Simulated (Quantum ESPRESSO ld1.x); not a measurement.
Ac85+, 4 electrons, occupied as [He] 2s1 6d1 (not the ground configuration).

All-electron calculation, Dirac Kohn-Sham, LDA (Slater exchange, Perdew-Zunger correlation), spin-unpolarised, spherical densities, point nucleus; open shells fill j = l - 1/2 first. Program: ld1.x of Quantum ESPRESSO 7.5.

Energy parts (hartree):
total: -10143.95
kinetic: 13378.40
electron-nucleus: -23650.59
Hartree: 197.37
exchange-correlation: -69.13

Orbitals (lengths in bohr, moments of r in powers of bohr; r(90%) holds 90 % of the orbital's charge):
orbital  occ.  eigenvalue (hartree)  r(90%)      <r>      <r^2>  small-component weight
1s1/2       2              -4379.10  0.0263  0.01426  0.0002843                1.19e-01
2s1/2       1              -1106.32  0.0897  0.05703   0.003907                2.99e-02
6d3/2       1              -104.954   0.797   0.5744     0.3731                2.82e-03
6d5/2       0              -103.703   0.806   0.5817     0.3825                2.79e-03

The highest occupied level is 6d3/2 at -2855.9 eV. Summed over all electrons, <r^2> = 0.3776 bohr^2, which gives a Langevin (diamagnetic) susceptibility term of -0.299 x 10^-6 cm^3/mol. The density falls to 0.001 e/bohr^3 at r = 1.11 bohr.

Cost: the run behind this needed 0.59 s of wall time on one thread (processor not recorded).
